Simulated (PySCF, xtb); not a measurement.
GeFCl₂Br, SMILES [F][Ge]([Cl])([Br])[Cl].

Harmonic wavenumbers (cm⁻¹) from GFN2-xTB in xtb at its own minimum, in rising order: 94, 100, 122, 149, 157, 260, 353, 380, 429.

**Question.** What does PySCF with B3LYP-D3(BJ)/def2-SVP give at its own minimum? (Estimate from the structure and the level; the computed values follow.)

**Answer.** 109, 121, 156, 195, 208, 312, 429, 460, 733. Paired by order, the mean absolute difference is 76 cm⁻¹ and the zero-point energies are 2.9 and 3.9 kcal/mol.
